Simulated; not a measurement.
Reactions of C$_{2}$H$_{7}$BTe (`CB[Te]C`).

Calculated with an electronic-structure code (gas phase, PBE0-D4/def2-TZVP geometries, no zero-point term in ΔE). CBS: MP2 limit from def2 TZ/QZ plus the TZ coupled-cluster correction, frozen cores. This one scheme is used for every species. DFT in def2-TZVPP. Elements past krypton have def2 core potentials. For Br, Ge, Sn, Te outer-core shells are correlated without core-valence functions, which leaves a few kJ/mol of doubt a bond. Scalar relativity is left out up to krypton. One conformer a species, not always the lowest.

```tsv
reaction	PBE0-D4 (kJ/mol)	HF/CBS(def2) (kJ/mol)	r2SCAN-D4 (kJ/mol)	CCSD(T)/CBS(def2) (kJ/mol)
`CB[Te]C` + `[OH][SnH2][Br]` → `C[O][SnH2][Br]` + `CB[TeH]`	61	47	61	67
`CB[Te]C` + GeH₄ → `C[Te][GeH3]` + `BC`	21	-2	24	22
`CB[Te]C` + `SB(Cl)Cl` → `CSB(Cl)Cl` + `B[Te]C`	49	49	49	48
`CB[Te]C` + `C=N` → `C[Te]C=N` + `BC`	102	94	97	105
`CB[Te]C` + `C[SiH](O)F` → `CO[SiH](C)F` + `CB[TeH]`	57	39	57	65
`CB[Te]C` + `BF` → `C[Te]BF` + `BC`	22	17	19	26
`CB[Te]C` + `OBO` → `C[Te]B(O)O` + `BC`	48	35	48	49
`CB[Te]C` + `[SiH3][CH]1[NH][AlH]1` → `C[N]1[AlH][CH]1[SiH3]` + `B[Te]C`	64	62	66	66
```

Largest T1 diagnostic: 0.015, for `C[N]1[AlH][CH]1[SiH3]`.

Wall-clock times of runs on species here (4 to 13 atoms): PBE0-D4/def2-TZVPP single point (20 runs), 0.3 to 5 s each; PBE0-D4/def2-TZVP vibrational analysis (17 runs), 2.1 s to 4.5 min each. They ran on 2 to 4 threads of various AMD EPYC, Arm Neoverse and Intel Xeon processors (where recorded). Some hosts were shared with other jobs. The program was a development build.
